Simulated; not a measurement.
Cu(SMe2)(OMe) (C3H9CuOS). Total charge 0; singlet. Geometry r2SCAN-D4/def2-SVP.

```xyz
15

Cu    0.182    0.717   -0.245
S    -0.881   -1.129   -0.339
C    -1.699   -1.320    1.281
C     0.380   -2.439   -0.199
H    -0.974   -1.200    2.099
H    -2.186   -2.305    1.334
H    -2.458   -0.530    1.347
H     1.019   -2.272    0.679
H    -0.112   -3.421   -0.142
H     0.991   -2.387   -1.111
O     1.114    2.211   -0.060
C     1.140    3.262   -0.957
H     1.544    2.996   -1.964
H     1.794    4.080   -0.578
H     0.146    3.734   -1.144
```

B3LYP takes the VWN-RPA correlation.

Q: Estimate the orbital energies around the gap (eV) with PBE-D4/def2-TZVP, PBE-D4/def2-TZVPD, r2SCAN-D4/def2-TZVP, B3LYP-D4/def2-TZVP, PBE0-D4/def2-SVP.

A: 
```
orbital  PBE-D4/def2-TZVP  PBE-D4/def2-TZVPD  r2SCAN-D4/def2-TZVP  B3LYP-D4/def2-TZVP  PBE0-D4/def2-SVP
 HOMO−5             -6.03              -6.09                -6.19               -7.45             -7.33
 HOMO−4             -5.75              -5.79                -5.89               -7.45             -7.32
 HOMO−3             -5.74              -5.79                -5.88               -7.30             -7.29
 HOMO−2             -5.59              -5.64                -5.69               -6.94             -6.82
 HOMO−1             -4.49              -4.58                -4.60               -5.52             -5.29
   HOMO             -4.21              -4.32                -4.38               -5.29             -5.09
   LUMO             -1.29              -1.49                -1.06               -0.65              0.04
 LUMO+1             -0.77              -1.10                -0.32               -0.26              0.29
 LUMO+2             -0.48              -0.81                -0.14                0.14              0.93
 LUMO+3              0.57              -0.12                 1.10                1.20              1.93
 LUMO+4              0.88               0.17                 1.52                1.42              2.29
 LUMO+5              1.19               0.36                 1.61                1.85              2.69
```

Wall-clock times with 15 atoms in the input: PBE0-D4/def2-SVP single point, 2.8 s; PBE-D4/def2-TZVP single point, 4.7 s; B3LYP-D4/def2-TZVP single point, 6.5 s; PBE-D4/def2-TZVPD single point, 7 s; r2SCAN-D4/def2-TZVP single point, 8 s. They ran on 4 threads of Arm Neoverse V1. Launch command: `dft run in.yaml --threads 4 --pin off --events-out ev --progress --plain --max-ram 8704MiB`. This isn't a like-for-like benchmark. The hosts were shared, and the program was a development build.
